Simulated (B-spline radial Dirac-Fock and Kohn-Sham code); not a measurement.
Magnetic form factor of the 4f shell of Cm⁴⁵⁺

System: Cm⁴⁵⁺, configuration 1s2 2s2 2p6 3s2 3p6 3d10 4s2 4p6 4d10 4f5.

Model: configuration-average Dirac-Fock orbitals. Program: a radial B-spline solver. ⟨j_K⟩ is the integral of the 4f radial density with the spherical Bessel function j_K(4πsr), s = sin θ/λ.

Hund's rules give S = 5/2, L = 5, J = 5/2 for 4f5, so g = 0.286, and the dipole approximation is F = ⟨j0⟩ + C₂⟨j2⟩ with C₂ = (2 − g)/g = 6.000.

```
s (Å⁻¹)    ⟨j0⟩    ⟨j2⟩    ⟨j4⟩    ⟨j6⟩  F (dipole)
      0  1.0000  0.0000  0.0000  0.0000      1.0000
   0.05  0.9983  0.0007  0.0000  0.0000      1.0024
    0.1  0.9931  0.0028  0.0000  0.0000      1.0097
   0.15  0.9845  0.0062  0.0000  0.0000      1.0216
    0.2  0.9726  0.0109  0.0000  0.0000      1.0380
   0.25  0.9575  0.0168  0.0001  0.0000      1.0586
    0.3  0.9394  0.0239  0.0002  0.0000      1.0830
   0.35  0.9183  0.0321  0.0004  0.0000      1.1109
    0.4  0.8946  0.0412  0.0007  0.0000      1.1418
   0.45  0.8685  0.0511  0.0011  0.0000      1.1752
    0.5  0.8401  0.0617  0.0016  0.0000      1.2104
    0.6  0.7776  0.0845  0.0032  0.0001      1.2844
    0.7  0.7093  0.1083  0.0057  0.0002      1.3592
    0.8  0.6375  0.1321  0.0091  0.0004      1.4301
    0.9  0.5641  0.1548  0.0135  0.0007      1.4932
      1  0.4911  0.1756  0.0191  0.0013      1.5448
    1.1  0.4202  0.1937  0.0256  0.0021      1.5823
    1.2  0.3528  0.2085  0.0331  0.0032      1.6039
    1.4  0.2328  0.2273  0.0500  0.0066      1.5967
    1.6  0.1361  0.2316  0.0681  0.0117      1.5257
```

Radial moments of the shell: ⟨r²⟩ = 0.09416, ⟨r⁴⟩ = 0.01408, ⟨r⁶⟩ = 0.003076 in powers of bohr.

Values without a named source are computed, but for edge energies of neutral atoms, which are taken from tables.
